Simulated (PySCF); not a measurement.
How methods differ on the ionisation energy of At⁷⁴⁺

At⁷⁴⁺ [Ne] 3s1 (2S) → At⁷⁵⁺ [Ne] (1S), as a difference of total energies. Calculation: PySCF 2.14, in an even-tempered Gaussian basis (17 s from 25 bohr⁻², ratio 2.5; 12 p from 32 bohr⁻², ratio 2.5; 4 d from 120 bohr⁻², ratio 2.7; 4 f from 170 bohr⁻², ratio 2.7); scalar relativity by spin-free X2C-1e. Correlated levels: outer shells: 1s2 frozen; virtual orbitals above 40 to 60 times the deepest correlated orbital energy dropped. The calculations carry no spin-orbit coupling.

| method | ionisation energy (eV) |
| --- | --- |
| UHF | 10003.2 |
| LDA | 10007.1 |
| PBE | 10014.4 |
| PBE0 | 10011.7 |
| r2SCAN | 10001.9 |
| M06 | 10005.3 |
| PW91 | 10015.3 |
| MP2 (outer shells) | 10004.0 |
| SCS-MP2 (outer shells) | 10003.9 |

Breit and QED terms and the two-electron picture change are absent.

For comparison: 9990 ± 90 eV (theoretical estimate listed by NIST; NIST Atomic Spectra Database, ionization energies).
